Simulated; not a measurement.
Values are calculated unless marked as measured or tabulated.
Species: the fermium ion Fm+. Configuration: [Rn] 5f12 6f1 (not the ground configuration).

Level of theory: Dirac Kohn-Sham, BLYP, spin-unpolarised, spherical densities, finite nucleus; open shells are shared between the two j in proportion to 2j + 1; Fermi nuclear charge, rms radius 5.89 fm (estimated from 0.836 A^(1/3) + 0.57 fm) (a radial shooting solver on a logarithmic mesh with Libxc functionals).

Energy parts (eV):
total: -949187.88
kinetic: 1221620.51
electron-nucleus: -2504337.35
Hartree: 348823.64
exchange-correlation: -15294.68

Orbitals (lengths in bohr, moments of r in powers of bohr; <r^-3> diverges for s and p1/2):
[
 {"orbital": "1s1/2", "occ.": "2", "eigenvalue (eV)": "-142158.8", "<r^-3>": "-"},
 {"orbital": "2s1/2", "occ.": "2", "eigenvalue (eV)": "-27439.18", "<r^-3>": "-"},
 {"orbital": "2p1/2", "occ.": "2", "eigenvalue (eV)": "-26580.39", "<r^-3>": "-"},
 {"orbital": "2p3/2", "occ.": "4", "eigenvalue (eV)": "-20732.88", "<r^-3>": "48070"},
 {"orbital": "3s1/2", "occ.": "2", "eigenvalue (eV)": "-7112.155", "<r^-3>": "-"},
 {"orbital": "3p1/2", "occ.": "2", "eigenvalue (eV)": "-6709.475", "<r^-3>": "-"},
 {"orbital": "3p3/2", "occ.": "4", "eigenvalue (eV)": "-5333.011", "<r^-3>": "12370"},
 {"orbital": "3d3/2", "occ.": "4", "eigenvalue (eV)": "-4697.556", "<r^-3>": "2221"},
 {"orbital": "3d5/2", "occ.": "6", "eigenvalue (eV)": "-4433.043", "<r^-3>": "1620"},
 {"orbital": "4s1/2", "occ.": "2", "eigenvalue (eV)": "-1902.770", "<r^-3>": "-"},
 {"orbital": "4p1/2", "occ.": "2", "eigenvalue (eV)": "-1714.574", "<r^-3>": "-"},
 {"orbital": "4p3/2", "occ.": "4", "eigenvalue (eV)": "-1340.928", "<r^-3>": "3419"},
 {"orbital": "4d3/2", "occ.": "4", "eigenvalue (eV)": "-1043.280", "<r^-3>": "586.6"},
 {"orbital": "4d5/2", "occ.": "6", "eigenvalue (eV)": "-976.9430", "<r^-3>": "414.9"},
 {"orbital": "4f5/2", "occ.": "6", "eigenvalue (eV)": "-584.6467", "<r^-3>": "107.6"},
 {"orbital": "4f7/2", "occ.": "8", "eigenvalue (eV)": "-566.2224", "<r^-3>": "99.50"},
 {"orbital": "5s1/2", "occ.": "2", "eigenvalue (eV)": "-444.4526", "<r^-3>": "-"},
 {"orbital": "5p1/2", "occ.": "2", "eigenvalue (eV)": "-366.4903", "<r^-3>": "-"},
 {"orbital": "5p3/2", "occ.": "4", "eigenvalue (eV)": "-269.6336", "<r^-3>": "880.2"},
 {"orbital": "5d3/2", "occ.": "4", "eigenvalue (eV)": "-155.4076", "<r^-3>": "129.4"},
 {"orbital": "5d5/2", "occ.": "6", "eigenvalue (eV)": "-141.0938", "<r^-3>": "89.64"},
 {"orbital": "5f5/2", "occ.": "5.14286", "eigenvalue (eV)": "-16.9649", "<r^-3>": "12.18"},
 {"orbital": "5f7/2", "occ.": "6.85714", "eigenvalue (eV)": "-14.9971", "<r^-3>": "10.80"},
 {"orbital": "6s1/2", "occ.": "2", "eigenvalue (eV)": "-70.5679", "<r^-3>": "-"},
 {"orbital": "6p1/2", "occ.": "2", "eigenvalue (eV)": "-47.4489", "<r^-3>": "-"},
 {"orbital": "6p3/2", "occ.": "4", "eigenvalue (eV)": "-32.7484", "<r^-3>": "122.2"},
 {"orbital": "6d3/2", "occ.": "0", "eigenvalue (eV)": "-10.1834", "<r^-3>": "7.156"},
 {"orbital": "6d5/2", "occ.": "0", "eigenvalue (eV)": "-9.4284", "<r^-3>": "4.609"},
 {"orbital": "6f5/2", "occ.": "0.428571", "eigenvalue (eV)": "-2.3474", "<r^-3>": "0.03702"},
 {"orbital": "6f7/2", "occ.": "0.571429", "eigenvalue (eV)": "-2.3412", "<r^-3>": "0.04094"},
 {"orbital": "7s1/2", "occ.": "0", "eigenvalue (eV)": "-12.5753", "<r^-3>": "-"}
]

The highest occupied level is 6f7/2 at -2.341 eV. The configuration is held as typed, so some empty levels lie below it. Summed over all electrons, <r^2> = 138.4 bohr^2, which gives a Langevin (diamagnetic) susceptibility term of -110 x 10^-6 cm^3/mol. The density falls to 0.001 e/bohr^3 at r = 3.60 bohr.

The run behind this took 0.28 s of wall time on one thread (processor not recorded).
